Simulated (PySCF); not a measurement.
## At: fine-structure interval

At [Xe] 4f14 5d10 6s2 6p5 [6p1/2^2 6p3/2^3, M_J = 3/2] → At [Xe] 4f14 5d10 6s2 6p5 [6p1/2^1 6p3/2^4, M_J = 1/2], as a difference of total energies. Calculation: PySCF 2.14, in x2c-TZVPall-2c with one added diffuse shell each of s, p, d, f type (12s12p10d4f, 126 functions); the two-component X2C-1e Hamiltonian. Correlated levels: [Kr] 4d10 4f14 frozen; the 24 highest virtual spinors dropped. "Screened" scales the spin-orbit matrix elements by Boettger's factors to mimic the two-electron term; Breit and QED terms are absent.

```tsv
method	fine-structure interval (cm⁻¹)
GHF (screened spin-orbit)	23203
GMP2 (screened spin-orbit)	23042
GHF (bare spin-orbit)	23831
```
